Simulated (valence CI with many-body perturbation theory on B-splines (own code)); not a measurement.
Te²⁰⁺: what the settings do

Computed by configuration interaction combined with many-body perturbation theory (CI+MBPT): four valence electrons over a frozen Dirac-Fock core [Ar] 3d10, radial functions for each j: 6 s, 6 p, 5 d, 3 f, 1 g, with the one-electron correlation potential Σ1 (screened to all orders), the two-electron term Σ2, the three-electron term Σ3, Breit, model QED; selected single and double excitations, second order for the rest, scaled by the run's own slope (own B-spline code, finite nucleus).

No measured levels were compared; by estimate levels hold to about 250 cm⁻¹ or 0.2 % of their energy and the worst to 1 %, as in measured heavy ions of charge 2 to 7; those with d or f electrons hold less well.

The reference run has the lowest level (4s^2 4p1/2^2) J=0 and an ionisation energy of 600.535 eV. Its largest variational space holds 9956 state functions.

Levels are named by their leading jj configuration (3d3/2^4 stands for four electrons in 3d with j = 3/2), which in mixed levels can hold well under half, so a name can repeat and another be missing. Letters in brackets count levels of one name in rising energy.

Changed runs:
A. cutoff of virtual states (hartree) 5408 → 32000; selection threshold (hartree) 2e-08 → 1e-06
B. orbitals per symmetry with explicit Σ2 and valence Breit (the others get mean screening factors) 5 → 2
C. scale of Σ1 1 → 0; highest l with Σ1, explicit Σ2 and valence Breit (higher l get mean screening factors) 3 → 0
D. factor on the speed of light 1 → 1.1 (bad on purpose)

Excitation energies of the reference run in cm⁻¹, and shifts in cm⁻¹:

```
                     Level  Reference        A       B       C       D
    (4s^2 4p1/2 4p3/2) J=1      88443     +2.7     +11   -1030  -19230
    (4s^2 4p1/2 4p3/2) J=2     106764     +2.3     +15    -662  -19759
        (4s^2 4p3/2^2) J=2     209476     +4.8     +29   -1528  -39046
        (4s^2 4p3/2^2) J=0     254164     +5.1     +41    -675  -38737
    (4s 4p1/2^2 4p3/2) J=2     443651     +4.4    +1.3  -14103  -29873
    (4s 4p1/2^2 4p3/2) J=1     512802     +5.2     +15  -10761  -28203
(4s 4p1/2 4p3/2^2) J=2 [a]     540698     +6.2     +15  -13022  -39551
    (4s 4p1/2 4p3/2^2) J=3     569713     +5.1     +18  -12607  -43527
    (4s 4p1/2 4p3/2^2) J=0     608591     +7.4     +34  -11661  -43648
(4s 4p1/2 4p3/2^2) J=1 [a]     621134     +7.1     +32  -10970  -45887
(4s 4p1/2 4p3/2^2) J=2 [b]     627210     +7.0     +23   -9657  -44336
(4s 4p1/2 4p3/2^2) J=1 [b]     670470     +5.9     +38   -4023  -40278
    Ionisation energy (eV)    600.535  +0.0014  +0.016  +3.206  -2.655
```

Cost: 5 timed runs behind this took 16 to 31 s of wall time each (median 30 s), on one thread of Arm Neoverse V1. The hosts were shared with other jobs, which can slow a run.
